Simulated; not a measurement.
`C/C(F)=C\F` and `C/C(F)=[CH]\[ZnH]` differ in one atom or group.

PBE0-D4/def2-TZVP geometries, multiplicity 1.

Scalar relativity is left out up to krypton.

```csv
property,`C/C(F)=C\F`
HOMO–LUMO gap (B3LYP/def2-TZVPP) / eV,7.21
LUMO energy (PBE/def2-TZVPP) / eV,-0.45
HOMO–LUMO gap (PBE/def2-TZVPP) / eV,5.36
HOMO energy (ωB97M-V/def2-TZVPP) / eV,-9.40
size of the dipole moment (PBE/def2-TZVPP) / D,0.69
size of the dipole moment (ωB97M-V/def2-TZVPP) / D,0.70
```

**Question.** What does the change do to each property? (Estimate.)

**Answer.** The program gave:
| property | `C/C(F)=[CH]\[ZnH]` | shift |
| --- | --- | --- |
| HOMO–LUMO gap (B3LYP/def2-TZVPP) / eV | 5.98 | -1.23 |
| LUMO energy (PBE/def2-TZVPP) / eV | -1.56 | -1.11 |
| HOMO–LUMO gap (PBE/def2-TZVPP) / eV | 4.53 | -0.83 |
| HOMO energy (ωB97M-V/def2-TZVPP) / eV | -9.44 | -0.04 |
| size of the dipole moment (PBE/def2-TZVPP) / D | 0.95 | 0.26 |
| size of the dipole moment (ωB97M-V/def2-TZVPP) / D | 1.09 | 0.39 |

With PBE0 the HOMO falls by 0.10 eV and the LUMO falls by 1.34 eV, so the gap narrows by about 1.24 eV. PBE moves the HOMO by -0.27 eV and ωB97M-V by -0.04 eV. Dipoles are sizes alone; their direction can turn.

B3LYP here is the variant with VWN-RPA as its local correlation; programs differ in this.

Positive LUMOs are unbound, so they and the gaps depend on the basis.

Wall times of runs on species here (9 to 10 atoms): PBE0-D4/def2-TZVPP single point (2 runs), 2.6 to 4.1 s each on 2 to 4 threads; B97M-V/def2-TZVPP single point, 6.5 s on 2 threads; PBE0-D4/def2-TZVP relaxation (2 runs), 16 to 33 s each on 2 to 4 threads; PBE0-D4/def2-TZVP vibrational analysis, 1.8 min on 2 threads. The processor was Arm Neoverse V1 (where recorded). Some hosts were shared, and the program was a development build.
